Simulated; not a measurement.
Fe2+, configuration [Ne] 3s2 3p5 3d6 4s1 (not the ground configuration). All-electron calculation, scalar-relativistic Kohn-Sham, LDA (Slater exchange, Perdew-Wang correlation), spin-polarised, spherical densities, finite nucleus; open shells are filled with parallel spins first; Fermi nuclear charge, rms radius 3.7377 fm. Program: a radial shooting solver on a logarithmic mesh with Libxc functionals.

Unscreened Slater integrals over Kohn-Sham orbitals (eV). They are taken over the spin-up orbitals.

F0(4s,4s): 10.468
F0(4s,3d): 13.085
G2(4s,3d): 1.5738
F0(4s,3p): 13.332
G1(4s,3p): 0.94816
F0(4s,3s): 13.393
G0(4s,3s): 0.68511
F0(3d,3d): 25.461
F2(3d,3d): 11.874
F4(3d,3d): 7.4052
F0(3d,3p): 27.111
F2(3d,3p): 12.877
G1(3d,3p): 15.924
G3(3d,3p): 9.6861
F0(3d,3s): 27.672
G2(3d,3s): 12.130
F0(3p,3p): 29.190
F2(3p,3p): 14.605
F0(3p,3s): 29.818
G1(3p,3s): 19.753
F0(3s,3s): 30.506

Derived for the open shells (J is the average intra-shell exchange parameter used in DFT+U). 3p: J = F2/5 = 2.921 eV. 3d: Racah B = F2/49 - 5 F4/441 = 0.1584 eV, C = 35 F4/441 = 0.5877 eV, C/B = 3.71, F4/F2 = 0.624, J = (F2 + F4)/14 = 1.377 eV.

Timing: the run behind this took 0.18 s on one thread (processor not recorded).
